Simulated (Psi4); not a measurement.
Psi4 was given this input:
```
memory 2 GB

molecule {
0 2
H    -0.00306512    0.07735829    2.15139521
N    -0.00173582    0.06478905    1.14577413
C    -0.00544177    1.14296516    0.34032033
C     0.00416020   -1.05198339    0.35633521
C    -0.00219146    0.77883833   -0.96507126
C     0.00402130   -0.64308464   -0.94873942
H     0.00794089   -2.03683772    0.77993376
H    -0.00387345    1.41173950   -1.82730995
H     0.00785878   -1.26619621   -1.82150703
}

set {
  basis sto-3g
  reference uks
}

energy('pbe')
print_variables()
```

Problem. What does this run give for the dipole moment, nuclear repulsion energy, total energy, number of basis functions, <S^2>?

Solution. 
```yaml
dipole_moment: 1.95 D
nuclear_repulsion_energy: 153.5813 Eh
total_energy: -206.5833 Eh
number_of_basis_functions: 29
"<S^2>": 0.757
```

These values belong to the state on which the SCF converged, which isn't shown to be the lowest.
